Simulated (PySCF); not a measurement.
Two species compared at the same levels of theory.

First species: C₈H₁₂NP.
Geometry (GFN2-xTB, Å), atoms numbered from 1 in this order:
```
atom  x, y, z in Å
C1    -1.086    1.680   -0.171
C2    -0.911    0.244    0.324
C3    -1.241    0.187    1.821
C4    -1.861   -0.674   -0.456
C5     0.524   -0.214    0.106
C6     0.904   -1.494    0.487
P7     2.493   -2.155    0.304
C8     3.265   -0.783   -0.425
C9     2.603    0.398   -0.691
N10    1.335    0.674   -0.450
H11   -0.418    2.349    0.363
H12   -2.112    2.005   -0.014
H13   -0.853    1.747   -1.230
H14   -2.246    0.564    1.992
H15   -1.190   -0.829    2.204
H16   -0.542    0.802    2.385
H17   -1.603   -0.672   -1.513
H18   -2.884   -0.322   -0.350
H19   -1.815   -1.698   -0.094
H20    0.165   -2.145    0.934
H21    4.313   -0.864   -0.679
H22    3.149    1.218   -1.150
```

Second species: C₇H₁₂OSi₂.
SMILES: `C=C[Si@H](C#CC)C(=C)O[SiH3]`

Levels: PBE0/pcSseg-1 for dipole moment, HOMO energy, LUMO energy and HOMO–LUMO gap; GFN2-xTB for rotational constant A and rotational constant C. Geometries: GFN2-xTB. Each species is one conformer at its optimised geometry, gas phase, non-relativistic unless stated. Electronic properties by PySCF.

Dipoles, sizes and rotational constants follow the conformer. The torsions of the flexible species, by atom-mapped SMILES:
- `[CH3:1][C:2]([CH3:3])([CH3:4])[c:5]1[cH:6][p:7][cH:8][cH:9][n:10]1`: C1–C2–C5–C6 180°
- `[CH2:1]=[CH:2][Si@H:3]([C:4]#[C:5][CH3:6])[C:7](=[CH2:8])[O:9][SiH3:10]`: C1–C2–Si3–C4 -112°, C2–Si3–C7–C8 -15°, Si3–C7–O9–Si10 -176°

Values for the first species:

| Item | Value |
| --- | --- |
| Dipole moment | 0.41 D |
| HOMO energy | -7.26 eV |
| LUMO energy | -1.93 eV |
| HOMO–LUMO gap | 5.33 eV |
| Rotational constant A | 2.207 GHz |
| Rotational constant C | 0.682 GHz |

Estimate the same properties for the second species, and the change in each.

| property | first | second | second less first |
| --- | --- | --- | --- |
| dipole moment | 0.41 D | 1.05 D | +0.64 D |
| HOMO energy | -7.26 eV | -7.03 eV | +0.23 eV |
| LUMO energy | -1.93 eV | -0.41 eV | +1.52 eV |
| HOMO–LUMO gap | 5.33 eV | 6.62 eV | +1.29 eV |
| rotational constant A | 2.207 GHz | 0.926 GHz | -1.281 GHz |
| rotational constant C | 0.682 GHz | 0.404 GHz | -0.278 GHz |

On the first: In atomic units the dipole is 0.16 e·bohr (1 au = 2.5417 D). A dipole of 0.41 D is allowed in Cs, and pure rotational transitions are dipole-allowed.

On the second: A dipole of 1.05 D is allowed in C1, and pure rotational transitions are dipole-allowed. The dipole matches unit charges of opposite sign 0.22 Å apart (1 e·Å = 4.8032 D).

Run times: of two timed runs behind this (PBE0/pcSseg-1 NMR shielding; inputs of 22 atoms), the shorter took 57 s of wall time and the longer 63 s, on one thread of Arm Neoverse V1 or Intel Xeon 6975P-C. The hosts were shared with other jobs, which can slow a run.
